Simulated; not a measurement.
Fractional charge and spin in the 6p shell of actinium: the spin-up occupation runs from 2 to 3 and the spin-down occupation from 2 to 3; the fullest corner is Ac3+, [Hg] 6p(up 3, down 3). Method: scalar-relativistic Kohn-Sham, PBE, spin-polarised, spherical densities, point nucleus; computed with a radial shooting solver on a logarithmic mesh with Libxc functionals. Energy (eV) minus the two flat planes that join the four corners (they meet along the diagonal where the two added fractions sum to one electron); zero is where a piecewise linear energy would lie.

down \ up       2     2.5       3
2           0.000  -1.412   0.000
2.5        -1.412   0.210  -1.351
3           0.000  -1.351   0.000

Corners above the fullest one (they belong to Ac4+ and the next ion): (up 3, down 2) 46.594 eV, (up 2, down 3) 46.594 eV, (up 2, down 2) 105.09 eV. With half an added electron in each spin the energy lies 0.210 eV from the planes, and with half an added electron in spin up alone -1.412 eV. The planes are only a guide here: the flat-plane condition holds for ground states with one frontier orbital, while this shell is degenerate and averaged over m.

Time and hardware: 6 timed runs behind this took 0.25 to 0.26 s of wall time each (median 0.26 s), on one thread (processor not recorded).
